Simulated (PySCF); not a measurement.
Isomers of H4OSi2. Isolated molecules, 0 K electronic values unless said otherwise. One relaxed conformer stands for each flexible species; it need not be the lowest. Strings in code marks are SMILES.

Computed with PySCF 2.14.0 with B3LYP-D3(BJ)/def2-TZVP. B3LYP has the VWN-RPA correlation part, as in Gaussian. Excitations are Tamm–Dancoff values on a coarser integration grid. The basis has no diffuse functions, so Rydberg states are missing or too high.

```json
[
 {"species": "`[SiH](=[SiH2])O` (H–O–Si–Si torsion 31°)", "T1 excitation (TDA) (eV)": "1.66", "LUMO (eV)": "-2.26", "S1 excitation (TDA) (eV)": "3.99", "HOMO (eV)": "-5.86", "brightest of the four lowest singlets (TDA) (eV)": "4.31"},
 {"species": "`O=[SiH][SiH3]`", "T1 excitation (TDA) (eV)": "3.09", "LUMO (eV)": "-2.59", "S1 excitation (TDA) (eV)": "3.54", "HOMO (eV)": "-7.52", "brightest of the four lowest singlets (TDA) (eV)": "5.95"},
 {"species": "`[SiH2]O[SiH2]` (opened ring without a normal Si–Si bond; diradical-like, run as a spin-restricted closed-shell singlet, so its levels and excitations are unreliable)", "T1 excitation (TDA) (eV)": "0.36", "LUMO (eV)": "-3.40", "S1 excitation (TDA) (eV)": "4.22", "HOMO (eV)": "-5.76", "brightest of the four lowest singlets (TDA) (eV)": "4.26"}
]
```
